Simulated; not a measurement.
Values are calculated unless marked as measured or tabulated.
Question: Rn80+, 6 electrons, occupied as [He] 2s2 2p2. Level of theory: scalar-relativistic Kohn-Sham, exchange-only LDA, spin-polarised, spherical densities, point nucleus; open shells are filled with parallel spins first (spin-orbit coupling, left out, can overturn this in heavy ions) (a radial shooting solver on a logarithmic mesh with Libxc functionals). Some entries of the table are withheld. Estimate them.

| orbital | occ. | eigenvalue (hartree) | <r^2> (bohr^2) |
|---|---|---|---|
| 1s up | 1 | -3984.168 | 0.0003134 |
| 1s down | 1 | -3982.218 | 0.0003131 |
| 2s up | 1 | (1) | 0.004460 |
| 2s down | 1 | (2) | 0.004471 |
| 2p up | 2 | -884.1988 | 0.003776 |
| 2p down | 0 | -880.5475 | 0.003790 |
| 3s up | 0 | -412.9095 | 0.02406 |
| 3s down | 0 | -411.9484 | 0.02414 |
| 3p up | 0 | (3) | 0.02377 |
| 3p down | 0 | (4) | 0.02388 |

Answer: 
(1) 2s up eigenvalue (hartree): -979.5265
(2) 2s down eigenvalue (hartree): -976.3232
(3) 3p up eigenvalue (hartree): -384.9030
(4) 3p down eigenvalue (hartree): -383.8662

Run time: the calculation behind this needed 0.08 s (wall time) on one thread (processor not recorded).
